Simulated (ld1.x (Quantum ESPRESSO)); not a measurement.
# promethium: ultrasoft pseudisation with PBE, scalar-relativistic reference atom.

promethium, ultrasoft, made with ld1.x (Quantum ESPRESSO) 7.5 (PBE, scalar-relativistic). Core [Xe], reference 4f5 5d0 6s0 6p0 (charge +2). Waves: 6s (bound, empty): rcut 2.90, rcutus 3.90 bohr; 6s channel at 1.95 Ry: rcut 2.90, rcutus 3.90 bohr; 6p (bound, empty): rcut 3.85, rcutus 4.70 bohr; 6p channel at -0.15 Ry: rcut 3.85, rcutus 4.70 bohr; 5d (bound, empty): rcut 3.55, rcutus 4.20 bohr; 5d channel at 1.05 Ry: rcut 3.55, rcutus 4.20 bohr; 4f (bound): rcut 1.25, rcutus 1.35 bohr; 4f channel at -0.75 Ry: rcut 1.25, rcutus 1.35 bohr. Local part: all-electron potential smoothed inside 2.10 bohr (lloc = -1). Core correction: a·sin(br)/r model core, default radius (core density twice the valence density). Augmentation charge: PSQ, inside the norm-conserving radii.

Problem. What does a ghost test show?

Solution. Ghost state, extra bound levels that the all-electron valence spectrum of the same l lacks: p at -37.4 eV (s not tested). A true bound ghost makes a file unfit for plane-wave use.

Problem. Is the overlap operator S = 1 + Σ q|β⟩⟨β| positive definite (Bessel basis up to 400 Ry)?

Solution. No: its lowest eigenvalue is -0.066, in the s channel, so the generalised eigenproblem breaks down once the basis is large enough.

Test run stopped at test 1 of 7 (negative rho).

Its overlap operator is not positive definite in a basis up to 400 Ry (lowest eigenvalue s -0.07), so the file is unfit for use: the generalised eigenproblem breaks down once the basis is large enough, and its test numbers describe a broken file.

Run time: the calculation behind this needed 1.1 s on one thread (processor not recorded).
